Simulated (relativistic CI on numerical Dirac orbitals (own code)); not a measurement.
Computed by Dirac-Coulomb-Breit CI, KLI orbitals optimised for each configuration, QED by a radiative potential, unscaled Slater integrals (own radial code, finite nucleus).

The strongest absorption lines from the ground level of an ion, among the configurations computed and to levels below about 196 eV (vacuum wavelength in Å, gf): 64.295 (0.16), 64.634 (0.18), 65.440 (7.8), 65.521 (0.08), 66.967 (0.019), 73.559 (0.042), 76.349 (0.036), 85.086 (0.51).

Task: Which ion is it?
A. Es XXVI
B. Es XXVIII
C. Es XXX
D. Md XXX

Result: B. Es XXVIII has 72 electrons and the ground level 5s²5p⁶5d⁴ ³P0; the strongest line goes to 5s²5p⁶5d³5f ³D°1. The pattern of lines fixes the number of electrons, and along that sequence the line energies rise steadily with the charge (about as its square where n changes within one kind of shell, about linearly where n is kept but much faster in heavy ions where fine structure, which grows about as Z⁴, sets the gap, and irregularly where shells cross), which fixes Z. Configurations outside the model, such as inner-shell arrays, can give stronger lines. At this charge energies of transitions that change n are usually good to better than 1 %, and those within a shell (Δn = 0) to a few per cent. Terms inside the open d or f shell come out 10 to 20 % too wide with unscaled integrals.

LS names give the leading component of a level, which can be under half, so a name can repeat, a term be missing and a line seem to break the LS rules.

The run behind this took 2.2 s (wall time) on one thread of Intel Xeon 6975P-C (Granite Rapids). The host was shared with other jobs.
